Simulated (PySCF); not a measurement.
**At²⁺ (astatine, charge +2) across methods**

[Xe] 4f14 5d10 6s2 6p3, high-spin 4S determinant. All numbers are calculated (PySCF 2.14, scalar relativity through the core potential, in def2-TZVPPD with the def2 core potential (60 electrons)).

| method | E (hartree) | mean ε 6s α (eV) | mean ε 6s β (eV) | mean ε 6p α (eV) | Σ⟨r²⟩ (bohr²) | ⟨S²⟩ |
| --- | --- | --- | --- | --- | --- | --- |
| wB97X-V | -261.4261 | -43.000 | -39.607 | -27.585 | 47.75 | 3.751 |
| LDA | -261.1135 | -38.198 | -36.424 | -24.180 | 47.82 | 3.751 |
| B3LYP | -261.5320 | -39.647 | -36.963 | -25.011 | 47.83 | 3.751 |
| r2SCAN | -261.5741 | -38.850 | -35.807 | -24.590 | 47.67 | 3.753 |
| r2SCAN0 | -261.5221 | -40.888 | -36.936 | -25.792 | 47.68 | 3.753 |
| CAM-B3LYP | -261.4322 | -41.818 | -38.614 | -26.641 | 47.83 | 3.751 |
| UHF | -260.41893 | -45.967 | -38.701 | -28.654 | 48.13 | 3.754 |
| PBE0 | -261.4615 | -40.258 | -36.937 | -25.428 | 47.74 | 3.751 |

Question: Estimate the same row for PBE.

Answer: E (hartree) = -261.4728; mean ε 6s α (eV) = -37.975; mean ε 6s β (eV) = -35.863; mean ε 6p α (eV) = -24.076; Σ⟨r²⟩ (bohr²) = 47.78; ⟨S²⟩ = 3.751.

Energies and moments cover only the electrons outside the core potential. Spin-orbit coupling, which splits the p, d and f shells strongly at this Z, is absent. Spin-orbit coupling is strong in this species (close to jj coupling), so the high-spin LS determinant is a model state, not a physical level.
